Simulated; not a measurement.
CH₃BZn. Total charge 0; spin multiplicity 1. The bonds changed during the relaxation, so this is another structure than the one it started from.

```
atom   x (Å)   y (Å)   z (Å)
  B1   0.558  -0.317   0.184
  C2  -0.784   0.079   0.243
 Zn3   1.429   0.732  -1.637
  H4   1.514  -0.908   0.562
  H5  -1.332   0.741  -0.413
  H6  -1.384  -0.327   1.061
```

Problem. List the harmonic frequencies (cm⁻¹, unscaled) at PBE0-D4/def2-TZVP. (Estimate.)

Solution. The calculation gave: 169, 284, 332, 633, 644, 782, 847, 1297, 1466, 2735, 3101, 3239.

Problem. Is this a minimum?

Solution. Yes, all 12 modes are real.

Problem. Give the ideal-gas thermochemistry at 298.15 K and 1 bar (rigid rotor, harmonic oscillator; point group Cs, symmetry number 1).

Solution. Zero-point energy 92.9 kJ/mol; H(298) − E = 107.7 kJ/mol; entropy 292.4 J/(mol·K), of which translation 165.1, rotation 100.4, vibration 26.9; G(298) − E = 20.5 kJ/mol.

Problem. And at 400, 500, 600, 800 and 1000 K?

Solution. 
```
T (K)  H − E (kJ/mol)  S (J/mol/K)  G − E (kJ/mol)
  400           115.3        314.2           -10.4
  500           123.5        332.6           -42.7
  600           132.4        348.7           -76.8
  800           151.6        376.3          -149.4
 1000           172.3        399.3          -227.0
```

Problem. Rotational constants (cm⁻¹)?

Solution. 1.228, 0.1277, 0.1157.

Wall times of runs on this molecule (6 atoms): PBE0-D4/def2-TZVP relaxation, 19 s; PBE0-D4/def2-TZVP vibrational analysis, 66 s. They ran on 2 threads of Arm Neoverse V1. The hosts were shared, and the program was a development build.
